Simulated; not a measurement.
Born–Oppenheimer molecular dynamics of C₂H₆O₂Sn (11 atoms, charge 0, multiplicity 1). It starts at the highest image of a converged band. Of that band: The profile has 3 maxima (images 1, 3, 5) with wells between them (images 2, 4): this band takes more than one step, which may be the mechanism or a detour left from its start path. Neighbouring images differ by up to 2.6 eV, so the band resolves the path poorly. A vibrational analysis at the climbing image gives one clearly imaginary mode, 1949i cm⁻¹: a first-order saddle point.

Computed with an electronic-structure code, RKS PBE0-D4/def2-SVP.

| Property | Result |
| --- | --- |
| ensemble | NVE (velocity Verlet) |
| time step | 0.5 fs |
| steps asked | 200 |
| starting velocities drawn for | 300 K |
| seed | 9861 |

First frame:

```xyz
11
Properties=species:S:1:pos:R:3
O 0.688 0.714 1.823
C 0.958 -0.296 1.036
O 1.628 -1.272 1.493
C 0.515 -0.567 -0.302
Sn -1.248 0.333 -1.071
H 0.220 1.398 1.319
H 1.140 -1.718 0.435
H 1.362 -0.554 -1.004
H -1.465 1.796 -0.157
H -1.091 0.738 -2.726
H -2.643 -0.628 -0.826
```

Question: What does the run give?

Answer: All steps were run.

| Item | Value |
| --- | --- |
| steps done | 200 |
| time covered | 100 fs |
| mean temperature over the second half | 978 K |
| spread of the potential energy over the second half | 29.2 meV per atom |
| mean potential energy of the second half above the start | -71.7 meV per atom |

The conserved energy stayed within 0.69 meV per atom of its start (net change 0.0031 meV per atom), so the integration is sound. The kinetic energy rose, since the run started high on the potential surface and went downhill. A run of 0.1 ps of so small a system gives no equilibrium averages. The orbitals stay closed-shell, which can raise the energy where a bond breaks towards radicals; this wasn't checked here.

Question: What happens to the structure?

Answer: Between its relaxed ends the band would form C4–H7 and break O3–H7. These pairs go: C4–H7 1.50 → 2.05 Å, O3–H7 1.25 → 0.90 Å. In the last frame they stand as before the step (other bonds may differ from the relaxed reactants and products). It ends as one piece, C2H6O2Sn. Pairs count as bonded within 1.25 times the sum of covalent radii (0.12 Å more for H–H). Another seed would give other details.

Question: How do temperature and energy run in time?

Answer: 
```json
{"time (fs)": "0.0", "T (K)": "300", "potential energy less start (eV)": "0.000", "conserved less start (meV/atom)": "0.00"}
{"time (fs)": "8.0", "T (K)": "379", "potential energy less start (eV)": "-0.091", "conserved less start (meV/atom)": "0.15"}
{"time (fs)": "16.0", "T (K)": "1000", "potential energy less start (eV)": "-0.813", "conserved less start (meV/atom)": "0.16"}
{"time (fs)": "24.0", "T (K)": "867", "potential energy less start (eV)": "-0.660", "conserved less start (meV/atom)": "0.03"}
{"time (fs)": "32.0", "T (K)": "963", "potential energy less start (eV)": "-0.774", "conserved less start (meV/atom)": "-0.24"}
{"time (fs)": "40.0", "T (K)": "1175", "potential energy less start (eV)": "-1.025", "conserved less start (meV/atom)": "-0.64"}
{"time (fs)": "48.0", "T (K)": "905", "potential energy less start (eV)": "-0.701", "conserved less start (meV/atom)": "0.26"}
{"time (fs)": "56.0", "T (K)": "461", "potential energy less start (eV)": "-0.182", "conserved less start (meV/atom)": "0.47"}
{"time (fs)": "64.0", "T (K)": "1121", "potential energy less start (eV)": "-0.961", "conserved less start (meV/atom)": "-0.51"}
{"time (fs)": "72.0", "T (K)": "1321", "potential energy less start (eV)": "-1.192", "conserved less start (meV/atom)": "-0.40"}
{"time (fs)": "80.0", "T (K)": "791", "potential energy less start (eV)": "-0.571", "conserved less start (meV/atom)": "-0.03"}
{"time (fs)": "88.0", "T (K)": "1229", "potential energy less start (eV)": "-1.080", "conserved less start (meV/atom)": "0.08"}
{"time (fs)": "96.0", "T (K)": "906", "potential energy less start (eV)": "-0.703", "conserved less start (meV/atom)": "0.18"}
```

Time of the run: 8.1 min on 2 threads of AMD EPYC 9R14 (Zen 4), on a shared host, peak memory 0.28 GiB.
